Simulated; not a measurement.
The einsteinium ion Es86+, configuration [Ne] 3s2 3p1 (the NIST ground configuration).

Calculated with a radial shooting solver on a logarithmic mesh with Libxc functionals: scalar-relativistic Kohn-Sham, SCAN, spin-polarised, spherical densities, finite nucleus; open shells are filled with parallel spins first (spin-orbit coupling, left out, can overturn this in heavy ions); meta-GGA in the generalised Kohn-Sham scheme; Fermi nuclear charge, rms radius 5.85 fm (estimated from 0.836 A^(1/3) + 0.57 fm).

Energy parts (eV):
total: -627335.24
kinetic: 813813.98
electron-nucleus: -1475805.65
Hartree: 40759.46
exchange-correlation: -6103.02

Orbitals (lengths in bohr, moments of r in powers of bohr; <r^-3> diverges for s and p1/2; r(max) is where P^2 peaks):
orbital  occ.  eigenvalue (eV)  <r^-3>    r(max)      <r^2>  <1/r>
1s up       1        -148020.3       -  0.007061  0.0002111  140.9
1s down     1        -148013.2       -  0.007061  0.0002110  140.9
2s up       1        -35301.51       -   0.04272   0.003055  33.66
2s down     1        -35296.50       -   0.04273   0.003054  33.65
2p up       3        -30158.53   67170   0.03725   0.002823  26.88
2p down     3        -30151.12   67160   0.03725   0.002822  26.88
3s up       1        -14279.23       -    0.1172    0.01754  13.21
3s down     1        -14248.46       -    0.1172    0.01754  13.21
3p up       1        -12798.67   19940    0.1198    0.01856  11.32

The highest occupied level is 3p up at -12798.7 eV. Summed over all electrons, <r^2> = 0.07711 bohr^2, which gives a Langevin (diamagnetic) susceptibility term of -0.0611 x 10^-6 cm^3/mol. The electron density at the nucleus is 1.251e+07 e/bohr^3 (large components only). The density falls to 0.001 e/bohr^3 at r = 0.39 bohr.

Empty levels of this run are not shown, since the potential may be unsettled where no density lies.

Time and hardware: the calculation behind this took 0.21 s of wall time on one thread (processor not recorded).
